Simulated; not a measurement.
Results at the PBE0-D4/def2-TZVP geometry: HOMO–LUMO gap (ωB97M-V/def2-TZVPP) 11.08 eV; size of the dipole moment (B3LYP/def2-TZVPP) 1.20 D; LUMO energy (ωB97M-V/def2-TZVPP) 2.63 eV.

Each molecule was computed in one conformer, which needn't be the lowest.

(1) Which molecule gave them?
A. `[F][Au-][P+](F)(F)F`
B. `O=C(Cl)c1ccccc1`
C. `CCP(C)C`
D. `[OH][Au-][P+](F)(F)F`

Answers

(1) C. The others give `O=C(Cl)c1ccccc1`: 9.96, 3.85, -0.09; `[OH][Au-][P+](F)(F)F`: 10.23, 2.98, 0.32; `[F][Au-][P+](F)(F)F`: 11.46, 4.42, 0.23.

B3LYP here is the variant with VWN-RPA as its local correlation; programs differ in this.

Wall times of runs on species here: PBE0-D4/def2-TZVP vibrational analysis (4 runs), 1.9 to 4.2 min each. They ran on 2 to 4 threads of various AMD EPYC and Arm Neoverse processors, plus one NVIDIA H100 GPU for one of the runs. Shared hosts and GPUs; development build.
